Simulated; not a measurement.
The gradient vanishes at this geometry of Pb2Cl2.

```xyz
4

Pb    -0.0599     0.0000    -1.4339
Pb     0.0599     0.0000     1.4339
Cl    -2.1395     0.0000    -2.7168
Cl     2.1395     0.0000     2.7168
```
Charge 0, spin multiplicity 1.

Q: Minimum or saddle, according to PBE0-D3(BJ)/def2-TZVP with def2 ECPs, restricted as run?

A: First-order saddle, 64i cm⁻¹ (smaller imaginary values count as noise). Vibrational wavenumbers (cm⁻¹): 64i, 10i, 44, 111, 314, 323. The lowest imaginary mode moves mainly Cl4, Cl3. Stepping along it and relaxing lowers the energy by 43.3 kcal/mol: the atoms rearrange to a folded four-membered ring with 4 Pb–Cl bonds (each Cl bridges the two Pb), and the point group is then C2v (minimum). The finite-difference Hessian keeps the D3 coordination weights fixed. Spin–orbit coupling is left out, which matters for heavy atoms. At the end point: The multiplicity was held at 1; other spin states were not compared, and one may lie lower.
